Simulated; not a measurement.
C3H8AlN, SMILES `C[CH2][AlH][CH]=N`. Charge 0, multiplicity 1.

```xyz
13

C     1.570   -0.517   -0.659
C     0.790    0.787   -0.436
Al   -1.151    0.534   -0.541
C    -1.981   -0.327    1.045
N    -1.316   -0.614    2.097
H     2.650   -0.364   -0.585
H     1.378   -0.943   -1.648
H     1.304   -1.284    0.075
H     1.100    1.533   -1.175
H     1.058    1.210    0.540
H    -2.022    0.926   -1.814
H    -3.045   -0.600    1.103
H    -0.334   -0.341    1.999
```

List the harmonic frequencies (cm⁻¹, unscaled) at PBE0-D4/def2-TZVP. (An estimate is asked.)

Computed: 30, 92, 108, 157, 197, 336, 394, 542, 570, 612, 651, 731, 936, 960, 1008, 1198, 1217, 1223, 1254, 1407, 1415, 1443, 1492, 1504, 1636, 1905, 3009, 3030, 3033, 3074, 3097, 3104, 3390.

Is this a minimum?

Yes, all 33 modes are real.

Give the ideal-gas thermochemistry at 298.15 K and 1 bar (rigid rotor, harmonic oscillator; point group C1, symmetry number 1).

Zero-point energy 267.7 kJ/mol; H(298) − E = 291.3 kJ/mol; entropy 370.4 J/(mol·K), of which translation 164.3, rotation 112.6, vibration 93.5; G(298) − E = 180.9 kJ/mol. Modes under 100 cm⁻¹ are hindered rotations or soft bends, so the harmonic entropy is rough.

Wall times of runs on this molecule (13 atoms): PBE0-D4/def2-TZVP relaxation, 25 s; PBE0-D4/def2-TZVP vibrational analysis, 70 s. They ran on 4 threads of AMD EPYC 9R45. The hosts were shared, so the times are rough. The program was a development build.
